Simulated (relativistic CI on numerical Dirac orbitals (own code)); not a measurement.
# What each ingredient does to the levels of Es II

Base calculation: Dirac-Coulomb-Breit CI, separate exchange-only KLI orbitals for each configuration, QED by a radiative potential, valence Slater integrals scaled by 0.85, P86 correlation energy added to each configuration.

CI space (outside the closed core [Rn]): 5f11 7s, 5f10 7s2, 5f12, 5f11 7p, 5f11 6d, 5f10 7s 6d, 5f11 7d, 5f10 7s 7p, 5f11 8s, 5f11 8p, 5f9 7s2 6d, 5f11 9s, 5f11 6f, 5f10 7p2, 5f11 8d, 5f11 9p, 5f11 10s, 5f11 9d, 5f10 8s2. Levels of other configurations are missing.

The lowest level and the first level of each name with at least 55 % of one term (blank where a level has no safe partner in the second run):

```csv
Level,Base (cm⁻¹),Shift (cm⁻¹)
5f11 7s 5I°_8,0.0,0.0
5f11 7s 3I°_7,1319.7,+32.2
5f10 7s2 5I_8,3598.7,+2374.5
5f11 7s 5I°_7,11166.8,+5.8
5f11 7s 3I°_6,11848.0,+50.0
5f10 7s 6d 7I_9,12063.5,
5f10 7s 6d 7K_10,13743.8,
5f10 7s2 5I_7,14276.5,+2385.8
5f10 7s 6d 7L_11,15611.4,
5f11 6d 5H°_7,19959.8,
5f11 7s 5F°_4,20926.8,+332.2
5f11 6d 5L°_10,21038.5,
5f11 7s 3F°_3,21721.0,+333.1
5f11 6d 5I°_8,22007.7,
5f11 6d 5K°_9,22574.3,
```

For a near-neutral ion this model can misplace configurations by up to about 10,000 cm⁻¹ (more where the count of f electrons changes) and terms by 10 to 25 % of their spread. Rates follow the energies as ν³ (E1, M1) or ν⁵ (E2), so they and the lifetimes can be off by large factors. The fine structure of a lone outer electron comes out too small, for d and f at times inverted, and misplaced configurations move strength between like terms.

(1) One thing was changed in a second run, which moved the levels as shown. Which?
A. no correlation estimate
B. Breit term removed
C. QED terms removed
D. only the first 3 configurations
E. valence Slater integrals scaled by 0.75

Answers

(1) D. Only the first 3 configurations. With fewer configurations the levels that remain lose their mixing partners.

LS names give the leading component of a level, which can be under half, so a name can repeat, a term be missing and a line seem to break the LS rules.

Time and hardware: of two timed runs behind this, the shorter took 0.61 s of wall time and the longer 17 s, on one thread (processor not recorded).
